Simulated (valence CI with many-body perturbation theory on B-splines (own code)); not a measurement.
**Es⁵⁹⁺: what the settings do**

Computed by configuration interaction combined with many-body perturbation theory (CI+MBPT): four valence electrons over a frozen Dirac-Fock core [Kr], radial functions for each j: 6 s, 6 p, 5 d, 5 f, 1 g, with the one-electron correlation potential Σ1 (screened to all orders), the two-electron term Σ2, the three-electron term Σ3, Breit, model QED; selected single and double excitations, second order for the rest, scaled by the run's own slope (own B-spline code, finite nucleus).

The last digits are not significant, and no measured levels were compared; by estimate large intervals hold to a few tenths of a per cent, small ones and those within an open d or f shell to about a per cent. The list stops below the first excitations out of the core. Only levels of the ground parity were solved; by the run's estimate the other parity begins above the list, which can be wrong where configurations are misplaced.

The reference run has the lowest level (4d3/2^4) J=0 and an ionisation energy of 3867.33 eV. Its largest variational space holds 8615 state functions.

Levels are named by their leading jj configuration (3d3/2^4 stands for four electrons in 3d with j = 3/2), which in mixed levels can hold well under half, so a name can repeat and another be missing. Letters in brackets count levels of one name in rising energy.

Changed runs:
A. size limit of the variational space 10000 → 1500; second order for the rest on → off
B. scale of Σ1 1 → 0; screening of Σ1 on → off
C. natural orbitals for correlation on → off
D. closed core [Kr] → [Kr] 4d1 (bad on purpose)

Excitation energies of the reference run in cm⁻¹, and shifts in cm⁻¹:

| Level | Reference | A | B | C |
| --- | --- | --- | --- | --- |
| (4d3/2^3 4d5/2) J=1 | 640299 | +183 | -1705 | -487 |
| (4d3/2^3 4d5/2) J=4 | 700828 | +679 | -1713 | -253 |
| (4d3/2^3 4d5/2) J=2 | 718022 | +812 | -1723 | -42 |
| (4d3/2^3 4d5/2) J=3 | 731578 | +624 | -1725 | -27 |
| (4d3/2^2 4d5/2^2) J=2 [a] | 1319860 | +400 | -3396 | -643 |
| (4d3/2^2 4d5/2^2) J=0 [a] | 1323120 | +0.2 | -3408 | -642 |
| (4d3/2^2 4d5/2^2) J=4 [a] | 1340310 | +485 | -3415 | -680 |
| (4d3/2^2 4d5/2^2) J=3 [a] | 1347100 | +547 | -3418 | -615 |
| (4d3/2^2 4d5/2^2) J=5 | 1366490 | +408 | -3415 | -599 |
| (4d3/2^2 4d5/2^2) J=6 | 1383750 | +237 | -3421 | -577 |
| (4d3/2^2 4d5/2^2) J=1 | 1391130 | +364 | -3424 | -240 |
| (4d3/2^2 4d5/2^2) J=3 [b] | 1401730 | +673 | -3414 | -225 |
| Ionisation energy (eV) | 3867.33 | +0.0005 | -3.16 | -0.18 |

Run D: It gave no result: the perturbation theory needs a core of closed shells. The program said: "the core must hold closed shells only".

Cost: 4 of the runs behind this took 32 to 37 s of wall time each, on one thread of Arm Neoverse V1. The hosts were shared with other jobs.
